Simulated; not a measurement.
PBE against B3LYP (VWN5) for CH8OSi2 (SMILES C[SiH2][SiH2]O), multiplicity 1. Each level is taken at its own relaxed geometries (where no basis is named, def2-TZVP; DFT functionals carry a dispersion term only where D3 is named).

The structure compared is the lowest at B3LYP (VWN5) among those that both levels reach and that pass the checks made (modes over 15 cm⁻¹, clear bonding, no singlet with degenerate open orbitals and, where defined, T1 under 0.022 for singlets or 0.03 for open shells and <S²> within 0.1 of the pure value). Its geometry at B3LYP (VWN5):

```xyz
12

C     -1.6699     0.9694     0.2486
Si    -0.8376    -0.6812    -0.1191
Si     1.4844    -0.4731    -0.4205
O      2.0929     0.2191     0.9646
H     -2.7443     0.8366     0.3922
H     -1.5225     1.6742    -0.5721
H     -1.2575     1.4156     1.1554
H     -1.1015    -1.6435     0.9831
H     -1.3976    -1.2716    -1.3658
H      1.7980     0.3727    -1.6079
H      2.1169    -1.7982    -0.6739
H      3.0389     0.3798     1.0156
```
Charge 0, spin multiplicity 1.

```
quantity                                 PBE  B3LYP (VWN5)  PBE − B3LYP (VWN5)
-------------------------------------  -----  ------------  ------------------
mean C–H bond (Å)                      1.099         1.092              +0.007
mean C–Si bond (Å)                     1.889         1.885              +0.004
mean O–H bond (Å)                      0.970         0.961              +0.009
mean O–Si bond (Å)                     1.677         1.664              +0.013
mean Si–H bond (Å)                     1.503         1.489              +0.013
mean Si–Si bond (Å)                    2.350         2.351              -0.001
highest mode (cm⁻¹)                     3753          3854                -101
harmonic zero-point energy (kcal/mol)  51.56         53.09               -1.54
```

The ab initio and DFT runs are restricted. Only some starts were tried; other isomers or loose complexes may lie lower. Modes are matched by rank, not by symmetry. 

B3LYP (VWN5) is itself an approximate functional, so these are differences between two approximations. Differences are taken before rounding.
Bonds are judged by distance (1.2 times the sum of covalent radii, 1.32 for bridging hydrogen, 1.5 where pieces are held stiffly; atoms across a flat four-ring of two O, N, S or halogen bridges, and doubly bridged s-block atoms, are not joined).
